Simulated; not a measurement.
Reactions of CH7FOSi2 (`C[Si](O)(F)[SiH3]`).

Gas-phase electronic energies from the program, PBE0-D4/def2-TZVP geometries. CCSD(T)/CBS adds triple-zeta CCSD(T) − MP2 to the extrapolated MP2 energy (def2 sets, frozen cores). This one scheme is used for every species. DFT in def2-TZVPP. Triplets are unrestricted, without spin–orbit coupling. def2 core potentials past Kr. For I, Te outer-core shells are correlated without core-valence functions, which leaves a few kJ/mol of doubt a bond. One conformer a species, not always the lowest.

| reaction | CCSD(T)/CBS(def2) (kJ/mol) |
| --- | --- |
| `C[Si](O)(F)[SiH3]` + HCl → `C[Si](O)([SiH3])Cl` + H–F | 37 |
| `C[Si](O)(F)[SiH3]` + `C=CI` → `C=C[Si](C)(O)F` + `[SiH3]I` | ? |
| `C[Si](O)(F)[SiH3]` → `C[Si]O` + `F[SiH3]` | 205 |
| `C[Si](O)(F)[SiH3]` → `C[SiH](O)F` + `[SiH2]` | 225 |
| `C[Si](O)(F)[SiH3]` → `[CH2]` (triplet) + `O[SiH](F)[SiH3]` | 488 |
| `C[Si](O)(F)[SiH3]` → `C[SiH3]` + `O[Si]F` | ? |
| `C[Si](O)(F)[SiH3]` + H₂Te → `C[Si](O)(F)[TeH]` + SiH₄ | ? |
| `C[Si](O)(F)[SiH3]` + `BN` → `BN[Si](C)(O)F` + SiH₄ | -79 |
| `C[Si](O)(F)[SiH3]` → `C[Si]F` + `O[SiH3]` | 216 |
| `C[Si](O)(F)[SiH3]` + `BC=C` → `B[Si](O)(F)[SiH3]` + `C=CC` | 96 |

(1) Fill in the missing values. (Estimate.)

Largest T1 diagnostic: 0.015, for `O[Si]F`.

Answers

(1) The program gave: `C[Si](O)(F)[SiH3]` + `C=CI` → `C=C[Si](C)(O)F` + `[SiH3]I`: -148.2 kJ/mol; `C[Si](O)(F)[SiH3]` → `C[SiH3]` + `O[Si]F`: +137.0 kJ/mol; `C[Si](O)(F)[SiH3]` + H₂Te → `C[Si](O)(F)[TeH]` + SiH₄: -77.1 kJ/mol.

Wall times of runs on species here (2 to 13 atoms): PBE0-D4/def2-TZVPP single point (25 runs), 0.15 to 4.7 s each on 2 to 4 threads, plus one NVIDIA H100 GPU for 2 of the runs; PBE0-D4/def2-TZVP vibrational analysis (21 runs), 0.9 s to 5 min each on 2 to 4 threads. They ran on various AMD EPYC and Arm Neoverse processors (where recorded). Some hosts and some GPUs were shared, and the program was a development build.
